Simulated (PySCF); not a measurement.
How methods differ on the ionisation energy of Bh⁷⁷⁺

Bh⁷⁷⁺ [Ar] 3d10 4s2 → Bh⁷⁸⁺ [Ar] 3d10 4s1 [4s1/2^1, M_J = 1/2], as a difference of total energies. Calculation: PySCF 2.14, in an even-tempered Gaussian basis (15 s from 17 bohr⁻², ratio 2.8; 14 p from 22 bohr⁻², ratio 2.8; 8 d from 40 bohr⁻², ratio 2.8; 4 f from 87 bohr⁻², ratio 3); the two-component X2C-1e Hamiltonian. Correlated levels: [Ne] frozen; the 60 highest virtual spinors dropped. "Screened" scales the spin-orbit matrix elements by Boettger's factors to mimic the two-electron term; Breit and QED terms are absent.

```json
{"method": "GHF (spin-free)", "ionisation energy (eV)": "6994.7"}
{"method": "GMP2 (spin-free)", "ionisation energy (eV)": "6997.3"}
{"method": "GHF (screened spin-orbit)", "ionisation energy (eV)": "6990.7"}
{"method": "GMP2 (screened spin-orbit)", "ionisation energy (eV)": "6993.8"}
```

Problem. How much does correlation contribute at GMP2 (screened spin-orbit)?

Solution. 6993.8 − (6990.7) = 3.1 eV, measured against GHF (screened spin-orbit).

Breit and QED terms and the two-electron picture change are absent.

For comparison: 7040 ± 120 eV (theoretical estimate listed by NIST; NIST Atomic Spectra Database, ionization energies).
